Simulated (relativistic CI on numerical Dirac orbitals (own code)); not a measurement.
**Lv⁵⁴⁺: sensitivity of the levels to the model**

Base calculation: Dirac-Coulomb-Breit CI, orbitals from a KLI potential per configuration, model QED (radiative potential, 1s self-energy scaled to tabulated hydrogen-like ionisation energies up to Z = 110 and extrapolated), unscaled Slater integrals.

Configuration list (outside the closed core [Kr]): 4d10.4f14.5s2, 4d10.4f14.5s.5p, 4d10.4f14.5s.5d, 4d10.4f14.5s.5f, 4d10.4f14.5s.5g, 4d10.4f13.5s2.5p, 4d10.4f14.5p.5d, 4d10.4f14.5s.6s, 4d10.4f13.5s2.5d, 4d10.4f14.5p.5g, 4d10.4f14.5d.5f, 4d10.4f14.5s.6p, 4d9.4f14.5s2.5p, 4d10.4f13.5s2.5f, 4d10.4f14.5s.6d, 4d10.4f13.5s2.6s, 4d10.4f14.5p2, 4d10.4f13.5p3, 4d10.4f14.5d2, 4d10.4f13.5p.5d2, 4d10.4f14.5f2, 4d10.4f13.5p.5f2, 4d10.4f14.5p.5f, 4d10.4f13.5p2.5f, 4d10.4f14.5g2, 4d10.4f13.5p.5g2, 4d10.4f14.5d.5g, 4d10.4f13.5p.5d.5g. Double excitations out of closed p, d and f shells are left out; levels of such configurations are missing from the list, as are those of other unlisted configurations, and high levels can miss mixing partners. These lack a partner that the ground configuration has and come out too high: 4d10.4f13.5s2.5d, 4d9.4f14.5s2.5p, 4d10.4f13.5s2.6s, 4d10.4f13.5s2.5f.

Variants: (1) one mean potential for all configurations. Shifts of the energy above 4d10.4f14.5s2 1S_0, in eV, for the lowest level and the first level of each name with at least 55 % of one term (blank where a level changes its place among those of its configuration and J or its character, or is not in the variant):

```
                Level     Base    Δ(1)
   4d10.4f14.5s2 1S_0    0.000   0.000
4d10.4f14.5s.5p 3P°_0  109.677  -0.076
4d10.4f14.5s.5p 3P°_1  118.349  -0.076
   4d10.4f14.5p2 3P_0  245.982  -0.174
4d10.4f14.5s.5p 3P°_2  465.409  -0.067
4d10.4f14.5s.5p 1P°_1  479.571  -0.065
4d10.4f13.5s2.5p 3D_3  532.250  +0.112
4d10.4f13.5s2.5p 3G_3  577.774  +0.327
   4d10.4f14.5p2 3P_1  592.917  -0.116
   4d10.4f14.5p2 1D_2  594.735  -0.121
 4d10.4f14.5s.5d 3D_1  654.323  -0.222
 4d10.4f14.5s.5d 3D_2  658.409  -0.220
 4d10.4f14.5s.5d 3D_3  712.358  -0.213
 4d10.4f14.5s.5d 1D_2  719.113  -0.210
4d10.4f14.5p.5d 3F°_2  771.755  -0.407
4d10.4f13.5s2.5p 3G_5  888.203  +0.702
4d10.4f13.5s2.5p 3F_4  892.967  +0.694
4d10.4f13.5s2.5p 3D_1  932.150  +0.917
4d10.4f14.5s.5f 3F°_2  937.877  -0.415
4d10.4f14.5s.5f 3F°_3  938.914  -0.413
   4d10.4f14.5p2 3P_2  948.381  -0.060
4d10.4f14.5s.5f 3F°_4  953.917  -0.412
```

At this charge energies of transitions that change n are usually good to better than 1 %, and those within a shell (Δn = 0) to a few per cent.

Ionisation energy from the two ground configurations alone: base 2898 eV.

LS names give the leading component of a level, which can be under half, so a name can repeat, a term be missing and a line seem to break the LS rules.

Of two timed runs behind this, the shorter took 7.1 s of wall time and the longer 8.7 s, on one thread of Intel Xeon Platinum 8375C (Ice Lake). The hosts were shared with other jobs.
